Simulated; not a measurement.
The numbers below are computed, except where a source is named.
Species: the nobelium ion No2+. Configuration: [Rn] 5f14 (the NIST ground configuration).

Level of theory: non-relativistic Kohn-Sham, r2SCAN, spin-polarised, spherical densities, point nucleus; meta-GGA in the generalised Kohn-Sham scheme; relativity is left out, which matters for an element this heavy (a radial shooting solver on a logarithmic mesh with Libxc functionals).

Energy parts (eV):
total: -892384.43
kinetic: 892222.66
electron-nucleus: -2117160.61
Hartree: 346626.71
exchange-correlation: -14073.18

Orbitals (lengths in bohr, moments of r in powers of bohr):
orbital	occ.	eigenvalue (eV)	<r^4>	<1/r>	<r>
1s	2	-124582.8	2.164e-07	101.4	0.01482
2s	2	-22101.13	0.00003328	24.17	0.06176
2p	6	-21450.97	0.00002051	24.21	0.05203
3s	2	-5772.327	0.001036	9.616	0.1525
3p	6	-5447.625	0.0008893	9.579	0.1443
3d	10	-4841.525	0.0005557	9.536	0.1245
4s	2	-1542.684	0.01842	4.456	0.3190
4p	6	-1386.476	0.01856	4.380	0.3169
4d	10	-1094.229	0.01829	4.239	0.3099
4f	14	-686.2220	0.01620	4.035	0.2906
5s	2	-346.3901	0.2974	2.118	0.6435
5p	6	-281.6854	0.3486	2.029	0.6651
5d	10	-166.3930	0.5244	1.833	0.7222
6s	2	-54.7110	8.863	0.8631	1.486
6p	6	-37.2471	14.85	0.7609	1.671
5f	14	-29.1209	2.594	1.368	0.9666

The highest occupied level is 5f at -29.121 eV. The density falls to 0.001 e/bohr^3 at r = 3.46 bohr. Summed over all electrons, <r^2> = 53.18 bohr^2, which gives a Langevin (diamagnetic) susceptibility term of -42.1 x 10^-6 cm^3/mol. The electron density at the nucleus is 7.685e+05 e/bohr^3.

Timing: the calculation behind this took 0.47 s on one thread (processor not recorded).
